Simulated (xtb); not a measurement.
xtb input (GFN2-xTB):

```bash
xtb mol.xyz --gfn 2 --sp --chrg 0 --uhf 0
```
mol.xyz:
```
5

F      1.56449645    -0.46792313     0.06226083
Ge    -0.07101198     0.01862866     0.25898153
F     -0.23622056     1.51173083    -0.57388792
F     -1.02342605    -1.12377934    -0.60016390
H     -0.47126524     0.12362760     1.71870998
```

Output:

```
           -------------------------------------------------
          |                Calculation Setup                |
           -------------------------------------------------

           -------------------------------------------------
          |                 G F N 2 - x T B                 |
           -------------------------------------------------

        Reference                      10.1021/acs.jctc.8b01176
      * Hamiltonian:
        H0-scaling (s, p, d)           1.850000    2.230000    2.230000
        zeta-weighting                 0.500000
      * Dispersion:
        s8                             2.700000
        a1                             0.520000
        a2                             5.000000
        s9                             5.000000
      * Repulsion:
        kExp                           1.500000    1.000000
        rExp                           1.000000
      * Coulomb:
        alpha                          2.000000
        third order                    shell-resolved
        anisotropic                    true
        a3                             3.000000
        a5                             4.000000
        cn-shift                       1.200000
        cn-exp                         4.000000
        max-rad                        5.000000

          ...................................................
          :                      SETUP                      :
          :.................................................:
          :  # basis functions                  23          :
          :  # atomic orbitals                  22          :
          :  # shells                           10          :
          :  # electrons                        26          :
          :  max. iterations                   250          :
          :  Hamiltonian                  GFN2-xTB          :
          :  restarted?                      false          :
          :  GBSA solvation                  false          :
          :  PC potential                    false          :
          :  electronic temp.          300.0000000     K    :
          :  accuracy                    1.0000000          :
          :  -> integral cutoff          0.2500000E+02      :
          :  -> integral neglect         0.1000000E-07      :
          :  -> SCF convergence          0.1000000E-05 Eh   :
          :  -> wf. convergence          0.1000000E-03 e    :
          :  Broyden damping             0.4000000          :
          :  net charge                          0          :
          :  unpaired electrons                  0          :
          ...................................................

 iter      E             dE          RMSdq      gap      omega  full diag
   1    -16.3295935 -0.163296E+02  0.716E+00    7.50       0.0  T
   2    -16.3636658 -0.340723E-01  0.982E+00   10.17       1.0  T
   3    -16.7226849 -0.359019E+00  0.559E+00    9.27       1.0  T
   4    -16.7713761 -0.486912E-01  0.109E+00    8.73       1.0  T
   5    -16.7703899  0.986241E-03  0.914E-01    8.66       1.0  T
   6    -16.7720637 -0.167381E-02  0.124E-01    8.74       1.0  T
   7    -16.7720955 -0.318594E-04  0.274E-02    8.73       1.6  T
   8    -16.7720964 -0.865273E-06  0.722E-03    8.73       6.2  T
   9    -16.7720965 -0.102687E-06  0.580E-04    8.73      77.1  T
  10    -16.7720965 -0.129293E-08  0.269E-04    8.73     166.3  T

   *** convergence criteria satisfied after 10 iterations ***

         #    Occupation            Energy/Eh            Energy/eV
      -------------------------------------------------------------
         1        2.0000           -0.8571611             -23.3245
       ...           ...                  ...                  ...
         7        2.0000           -0.5565190             -15.1437
         8        2.0000           -0.5386503             -14.6574
         9        2.0000           -0.5386503             -14.6574
        10        2.0000           -0.5284714             -14.3804
        11        2.0000           -0.5284714             -14.3804
        12        2.0000           -0.5282299             -14.3739
        13        2.0000           -0.5162306             -14.0473 (HOMO)
        14                         -0.1954144              -5.3175 (LUMO)
        15                         -0.1551478              -4.2218
        16                         -0.1551478              -4.2218
        17                         -0.0907849              -2.4704
        18                          0.0288986               0.7864
       ...                                ...                  ...
        22                          0.8478920              23.0723
      -------------------------------------------------------------
                  HL-Gap            0.3208162 Eh            8.7299 eV
             Fermi-level           -0.3558225 Eh           -9.6824 eV

 SCC (total)                   0 d,  0 h,  0 min,  0.004 sec
 SCC setup                      ...        0 min,  0.000 sec (  2.632%)
 Dispersion                     ...        0 min,  0.000 sec (  0.921%)
 classical contributions        ...        0 min,  0.000 sec (  0.418%)
 integral evaluation            ...        0 min,  0.001 sec ( 17.820%)
 iterations                     ...        0 min,  0.002 sec ( 48.486%)
 molecular gradient             ...        0 min,  0.001 sec ( 26.664%)
 printout                       ...        0 min,  0.000 sec (  2.758%)

         :::::::::::::::::::::::::::::::::::::::::::::::::::::
         ::                     SUMMARY                     ::
         :::::::::::::::::::::::::::::::::::::::::::::::::::::
         :: total energy             -16.754903120350 Eh    ::
         :: gradient norm              0.016620326308 Eh/a0 ::
         :: HOMO-LUMO gap              8.729853040639 eV    ::
         ::.................................................::
         :: SCC energy               -16.772096291457 Eh    ::
         :: -> isotropic ES            0.015101777223 Eh    ::
         :: -> anisotropic ES          0.000384119241 Eh    ::
         :: -> anisotropic XC         -0.003108471244 Eh    ::
         :: -> dispersion             -0.001778985473 Eh    ::
         :: repulsion energy           0.017193171107 Eh    ::
         :: add. restraining           0.000000000000 Eh    ::
         :: total charge              -0.000000000000 e     ::
         :::::::::::::::::::::::::::::::::::::::::::::::::::::

           -------------------------------------------------
          |                Property Printout                |
           -------------------------------------------------

    * Orbital Energies and Occupations

         #    Occupation            Energy/Eh            Energy/eV
      -------------------------------------------------------------
         1        2.0000           -0.8571611             -23.3245
         2        2.0000           -0.8396487             -22.8480
         3        2.0000           -0.8396487             -22.8480
         4        2.0000           -0.6656533             -18.1133
         5        2.0000           -0.5581854             -15.1890
         6        2.0000           -0.5581854             -15.1890
         7        2.0000           -0.5565190             -15.1437
         8        2.0000           -0.5386503             -14.6574
         9        2.0000           -0.5386503             -14.6574
        10        2.0000           -0.5284714             -14.3804
        11        2.0000           -0.5284714             -14.3804
        12        2.0000           -0.5282299             -14.3739
        13        2.0000           -0.5162306             -14.0473 (HOMO)
        14                         -0.1954144              -5.3175 (LUMO)
Note: The following floating-point exceptions are signalling: IEEE_DENORMAL
normal termination of xtb
        15                         -0.1551478              -4.2218
        16                         -0.1551478              -4.2218
        17                         -0.0907849              -2.4704
        18                          0.0288986               0.7864
        19                          0.0288986               0.7864
        20                          0.7460876              20.3021
        21                          0.7460876              20.3021
        22                          0.8478920              23.0723
      -------------------------------------------------------------
                  HL-Gap            0.3208162 Eh            8.7299 eV
             Fermi-level           -0.3558225 Eh           -9.6824 eV

     #   Z          covCN         q      C6AA      α(0)
     1   9 F        0.716    -0.199    11.233     3.958
     2  32 Ge       3.083     0.462   202.657    27.483
     3   9 F        0.716    -0.199    11.233     3.958
     4   9 F        0.716    -0.199    11.233     3.958
     5   1 H        0.934     0.135     1.498     1.914

 Mol. C6AA /au·bohr⁶  :        620.854767
 Mol. C8AA /au·bohr⁸  :      32129.640221
 Mol. α(0) /au        :         41.269122

Wiberg/Mayer (AO) data.
largest (>0.10) Wiberg bond orders for each atom

 ---------------------------------------------------------------------------
     #   Z sym  total        # sym  WBO       # sym  WBO       # sym  WBO
 ---------------------------------------------------------------------------
     1   9 F    1.321 --     2 Ge   1.135
     2  32 Ge   4.134 --     4 F    1.135     3 F    1.135     1 F    1.135
                             5 H    0.730
     3   9 F    1.321 --     2 Ge   1.135
     4   9 F    1.321 --     2 Ge   1.135
     5   1 H    0.982 --     2 Ge   0.730
 ---------------------------------------------------------------------------

Topologies differ in total number of bonds
Writing topology from bond orders to xtbtopo.mol

molecular dipole:
                 x           y           z       tot (Debye)
 q only:       -0.297       0.078       1.082
   full:       -0.323       0.085       1.177       3.111
molecular quadrupole (traceless):
                xx          xy          yy          xz          yz          zz
 q only:       -1.593      -0.110      -1.984      -1.533       0.402       3.577
  q+dip:       -2.171      -0.150      -2.705      -2.089       0.548       4.876
   full:       -1.979      -0.137      -2.465      -1.904       0.500       4.444

           -------------------------------------------------
          | TOTAL ENERGY              -16.754903120350 Eh   |
          | GRADIENT NORM               0.016620326308 Eh/α |
          | HOMO-LUMO GAP               8.729853040639 eV   |
           -------------------------------------------------

------------------------------------------------------------------------
------------------------------------------------------------------------
 total:
 SCF:
```
